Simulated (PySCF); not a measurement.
# Finite-field polarisability of Sn+ (tin, charge +1)

[Kr] 4d10 5s2 5p1, 2P determinant. Computed with PySCF 2.14 in aug-cc-pwCVDZ-PP with ECP28MDF (6s5p4d1f, 48 functions), with scalar relativity through the core potential. Frozen: 4s2 4p6 4d10. Energy changes in a uniform field (μhartree):

```csv
axis,F (au),HF,MP2,CCSD,CCSD(T)
x,0.0027,-101.079,-97.921,-95.972,-95.932
x,0.0054,-404.357,-391.725,-383.932,-383.771
y,0.0025,-99.837,-97.836,-96.127,-96.094
y,0.005,-399.657,-391.660,-384.824,-384.693
```

By symmetry the remaining axis equals x.

**Question.** Derive α along x at CCSD(T) from the two fields.

**Answer.** With ΔE = −αF²/2 − γF⁴/24, α = −(16 ΔE(F) − ΔE(2F))/(6F²) = 26.32 bohr³.

**Question.** And the mean polarisability at each level?

**Answer.** The components xx, yy, zz at CCSD(T) are 26.32, 30.74, 26.32, the third axis being equal by symmetry to one of the two computed. Means: HF 29.13, MP2 28.34, CCSD 27.80, CCSD(T) 27.79 bohr³.

A double-zeta set is small for polarisabilities.
